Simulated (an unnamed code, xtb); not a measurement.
# Two structures of C4H5BF2O2

Structure X: `O=C(O)C1(B(F)F)CC1`, a singlet. Structure Y: a singlet given by its coordinates. Both are isolated molecules in the gas phase, relaxed with B3LYP-D3(BJ)/def2-SVP; the shapes shown needn't be the lowest conformers.

X (Å):

```xyz
14

C     0.4263   -0.8933    0.6497
C    -0.2254    0.1556   -0.1952
C    -1.4234    0.8476    0.4987
C    -0.1479    1.5750    0.4171
B    -0.2873    0.0936   -1.7438
F     0.2206   -0.8664   -2.4907
F    -0.8978    1.0820   -2.3933
O     0.4867   -0.8567    1.8575
O     0.9503   -1.9032   -0.0649
H     1.3429   -2.5200    0.5767
H    -2.2500    1.1492   -0.1482
H    -1.6998    0.4127    1.4615
H    -0.0522    2.4027   -0.2890
H     0.4578    1.6431    1.3232
```

Y (Å):

```json
{"atom": "C", "x (Å)": "1.5855", "y (Å)": "1.0580", "z (Å)": "1.5416"}
{"atom": "C", "x (Å)": "1.1671", "y (Å)": "-0.2571", "z (Å)": "0.9706"}
{"atom": "C", "x (Å)": "0.7631", "y (Å)": "-1.4812", "z (Å)": "-1.0229"}
{"atom": "C", "x (Å)": "0.3481", "y (Å)": "-2.5748", "z (Å)": "-0.3925"}
{"atom": "B", "x (Å)": "0.2732", "y (Å)": "-2.6791", "z (Å)": "1.2011"}
{"atom": "F", "x (Å)": "-0.9866", "y (Å)": "-2.7423", "z (Å)": "1.7218"}
{"atom": "F", "x (Å)": "1.1568", "y (Å)": "-3.5488", "z (Å)": "1.7701"}
{"atom": "O", "x (Å)": "0.8196", "y (Å)": "-1.1918", "z (Å)": "1.7071"}
{"atom": "O", "x (Å)": "1.1746", "y (Å)": "-0.3156", "z (Å)": "-0.3358"}
{"atom": "H", "x (Å)": "0.6792", "y (Å)": "1.6549", "z (Å)": "1.7377"}
{"atom": "H", "x (Å)": "2.2224", "y (Å)": "1.6066", "z (Å)": "0.8372"}
{"atom": "H", "x (Å)": "2.0962", "y (Å)": "0.8948", "z (Å)": "2.4993"}
{"atom": "H", "x (Å)": "0.8569", "y (Å)": "-1.2975", "z (Å)": "-2.0931"}
{"atom": "H", "x (Å)": "0.0560", "y (Å)": "-3.4144", "z (Å)": "-1.0312"}
```

Close contacts (Å): C1–C2 1.49, C2–O8 1.24, C2–O9 1.31, C3–C4 1.33, C3–O9 1.41, C4–B5 1.60, B5–F6 1.36, B5–F7 1.36, B5–O8 1.66, C1–H10 1.10, C1–H11 1.10, C1–H12 1.10, C3–H13 1.09, C4–H14 1.09.

Quicker runs give these differences E(Y) − E(X): GFN2-xTB −6.51 kcal/mol; HF/STO-3G −15.84 kcal/mol (at GFN2-xTB geometries); r2SCAN-D4/def2-SVP −2.07 kcal/mol (at GFN2-xTB geometries).

Question: Estimate E(Y) − E(X) at the level CCSD(T)/def2-SVP + ΔMP2/def2-TZVPP.

Answer: Not settled: CCSD(T)/def2-SVP + ΔMP2/def2-TZVPP gives E(Y) − E(X) = −1.45 kcal/mol, but this leans on the basis-set step: CCSD(T) alone gives −0.68 kcal/mol.

The same difference at several levels:

| level | geometry | E(Y) − E(X) (kcal/mol) | departure from the last row (kcal/mol) | job, with rough time for the two |
| --- | --- | --- | --- | --- |
| GFN2-xTB | GFN2-xTB | −6.51 | −5.07 | optimisation |
| HF/STO-3G | GFN2-xTB | −15.84 | −14.40 | single point, 0.48 s |
| r2SCAN-D4/def2-SVP | GFN2-xTB | −2.07 | −0.62 | single point, 4.6 s |
| B3LYP-D3(BJ)/def2-SVP | B3LYP-D3(BJ)/def2-SVP | −4.77 | −3.33 | optimisation, 3 min |
| HF/def2-SVP | B3LYP-D3(BJ)/def2-SVP | −2.70 | −1.25 | part of the CCSD(T) run |
| MP2/def2-SVP | B3LYP-D3(BJ)/def2-SVP | +3.90 | +5.35 | part of the CCSD(T) run |
| CCSD(T)/def2-SVP | B3LYP-D3(BJ)/def2-SVP | −0.68 | +0.76 | single point |
| CCSD(T)/def2-SVP + ΔMP2/def2-TZVPP | B3LYP-D3(BJ)/def2-SVP | −1.45 |  | single point, 2.5 min |

MP2/def2-SVP puts the two in the other order. The largest departure from CCSD(T)/def2-SVP + ΔMP2/def2-TZVPP is that of HF/STO-3G, 14.40 kcal/mol. A small imaginary or near-zero mode remains, so no thermal terms are given. The last row adds to CCSD(T) the change of the MP2 difference between the two basis sets, here −0.76 kcal/mol.

The correlated steps freeze 9 core orbitals. Run with the unnamed code, xtb 6.7.1; the last row on 4 threads of Arm Neoverse V1 on a shared host.

Wall-clock times with 14 atoms in the input: unnamed code (10 runs), 0.24 to 98 s each. They ran on 4 threads of Arm Neoverse V1. The machines were shared, and the unnamed code was a development build.
